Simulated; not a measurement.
Species: Pu LXV. Configuration: [Ar] 3d10 4s2. All-electron calculation, Dirac Kohn-Sham, PBE, spin-unpolarised, spherical densities, point nucleus. Program: a radial shooting solver on a logarithmic mesh with Libxc functionals.

Spin-orbit splittings of the eigenvalues, e(l+1/2) - e(l-1/2), with zeta = 2 splitting/(2l+1) and mean radii in bohr:

[
 {"shell": "2p", "occ.": "6", "splitting (eV)": "4288", "zeta (eV)": "2859", "<r> j=l-1/2": "0.04401", "<r> j=l+1/2": "0.05446"},
 {"shell": "3p", "occ.": "6", "splitting (eV)": "1039", "zeta (eV)": "692.9", "<r> j=l-1/2": "0.1309", "<r> j=l+1/2": "0.1483"},
 {"shell": "3d", "occ.": "10", "splitting (eV)": "212.4", "zeta (eV)": "84.94", "<r> j=l-1/2": "0.1273", "<r> j=l+1/2": "0.1324"}
]

Cost: the run behind this needed 0.11 s of wall time on one thread (processor not recorded).
